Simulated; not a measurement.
Several settings on one geometry of Be porphine (C₂₀H₁₂BeN₄) (that of the charge 0 singlet, PBE-D4/def2-SVP). The program on 2 threads of AMD EPYC 7R13 on a shared host and a share (18 GiB) of an NVIDIA H100 80GB HBM3; times are rough.

```xyz
37

C     4.248    0.166    0.001
C     3.975    1.507    0.000
C     2.537    1.626    0.000
C     1.886    2.851    0.000
C     0.503    2.973    0.002
C    -0.167    4.251    0.003
C    -1.508    3.978    0.004
C    -1.627    2.539    0.003
C    -2.852    1.888    0.002
C    -2.974    0.506    0.000
C    -4.252   -0.165   -0.001
C    -3.980   -1.506   -0.002
C    -2.541   -1.625   -0.001
C    -1.890   -2.850    0.000
C    -0.507   -2.972    0.004
C     0.163   -4.249    0.007
C     1.505   -3.977    0.009
C     1.623   -2.539    0.007
C     2.848   -1.887    0.006
C     2.970   -0.505    0.003
N     1.909    0.389    0.002
N     0.386   -1.911    0.005
N    -1.913   -0.388    0.000
N    -0.390    1.912    0.002
H     5.219   -0.344    0.002
H     4.670    2.356   -0.001
H     2.492    3.767   -0.001
H     0.343    5.221    0.003
H    -2.357    4.673    0.005
H    -3.768    2.495    0.002
H    -5.223    0.345   -0.001
H    -4.674   -2.355   -0.003
H    -2.496   -3.766   -0.001
H    -0.347   -5.220    0.007
H     2.353   -4.672    0.011
H     3.764   -2.493    0.008
Be   -0.001    0.000    0.002
```

Totals from different functionals, basis sets or treatments of relativity can't be compared as stabilities.

Correlated methods freeze 24 core orbitals.

The spins typed aren't always the lowest for that charge.

Task: Give the basis size and estimate the energy, ⟨S²⟩, dipole and time of these runs.

```tsv
run	method	charge	state	further keys
1	ROKS BLYP-D3(BJ)-ATM/def2-SVP	1	doublet	fitting: {mean_field: def2-universal-jkfit}; scf: {omitted_lower_state_checks: [starts]}
2	UKS r2SCAN50/aug-cc-pVDZ	1	doublet	fitting: {mean_field: def2-universal-jkfit}; scf: {omitted_lower_state_checks: [starts]}
3	RKS PBE0-DH/6-31G	0	singlet	scf: {omitted_lower_state_checks: [starts]}; forces asked
4	RKS r2SCAN-rVV10/def2-SVPD	0	singlet	fitting: {mean_field: def2-universal-jkfit}; scf: {omitted_lower_state_checks: [starts]}; forces asked
```

Result: 
```tsv
run	functions	energy (Eh)	⟨S²⟩	dipole (D)	wall time
1	405	-1001.9997	–	–	11 s
2	683	-1002.3069	0.96	–	24 s
3	249	-1001.5121	–	0.00	14 s
4	588	-1001.7542	–	0.00	7.5 s
```

At UKS r2SCAN50/aug-cc-pVDZ the charge 1 doublet is spin-contaminated (final ⟨S²⟩ up to 0.96, 0.75 for a pure state).
